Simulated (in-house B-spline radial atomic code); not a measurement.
## Ionising the plutonium ion Pu⁺ with different functionals

Computed with a B-spline radial code for spherical atoms: four-component Dirac-Coulomb Hamiltonian, Fermi nucleus of rms radius 5.8948 fm, spin-restricted, spherical fractional occupations for the functionals. The ionisation energy is the difference of two self-consistent energies, [Rn] 5f6 7s1 → [Rn] 5f6, without Breit or QED terms; ε is the level of the shell that loses the electron (mean over j).

Hybrids are left out here: with spherical fractional occupations of an open shell their exact exchange keeps a self-interaction that integer-occupation calculations don't have.

| method | rung | ΔSCF (eV) | -ε(7s) (eV) |
| --- | --- | --- | --- |
| LDA VWN5 | LDA | 11.97 | 9.21 |
| relativistic LDA | LDA | 11.93 | 9.18 |
| LDA PW92 | LDA | 11.97 | 9.21 |
| LDA exchange-only | LDA | 11.08 | 8.32 |
| PBE | GGA | 11.71 | 8.92 |
| PBEsol | GGA | 11.65 | 8.93 |
| BLYP | GGA | 11.82 | 8.96 |
| RPBE | GGA | 11.63 | 8.78 |
| PW91 | GGA | ? | ? |
| BP86 | GGA | 11.79 | 9.12 |
| AM05 | GGA | 11.61 | 8.88 |
| OLYP | GGA | ? | ? |

Task: What does PW91 give?

Result: ΔSCF 11.75 eV, and -ε(7s) = 8.96 eV.

Task: What does OLYP give?

Result: ΔSCF 11.49 eV, and -ε(7s) = 8.52 eV.

Task: How do they compare with the NIST value?

Result: NIST lists 11.5 eV ± 0.4 (semi-empirical, ground level to ground level). Errors run from -0.42 to +0.47 eV; all lie within about twice that uncertainty, so the table can't rank the methods.

Run times: 12 timed runs behind this took 2.1 to 2.4 s of wall time each (median 2.2 s), on one thread (processor not recorded).
